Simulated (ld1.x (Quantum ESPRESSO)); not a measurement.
**Pseudopotential generation for tantalum: TM, LDA (PZ), fully relativistic.**

| Quantity | Value |
| --- | --- |
| Element | tantalum (Ta) |
| Generator | ld1.x (Quantum ESPRESSO) 7.5 |
| Type | norm-conserving Troullier–Martins (Kleinman–Bylander form) |
| Functional | LDA (PZ) |
| Relativity | fully relativistic |
| Frozen core | [Kr] 4d10 4f14 |
| Valence charge | 13 |
| Reference configuration | 5s2 5p6 5d3 6s0 6p0 (charge +2) |
| Partial waves | 5s (bound): rc 1.80 bohr; 5d (bound): rc 1.75 bohr; 5p (bound): rc 1.70 bohr |
| Local potential | the p channel |
| Core correction | Bessel-smoothed model core inside 1.50 bohr |

Open shells are filled in proportion to 2j + 1 (rel_dist='average').

Calculated quality:

* Largest excitation error: -996 meV (all-electron minus pseudo) for 5s2 5p5 5d3 6s2 6p0, out of 7 test configurations

A Bessel basis up to 400 Ry misses an occupied level by 3.86 Ry, so cutoffs and ghosts were not judged. The potential misses its own reference levels by up to 6.2 eV, so it is not fit for use.

Generation and tests took about 1.8 s on one core of a shared server CPU.
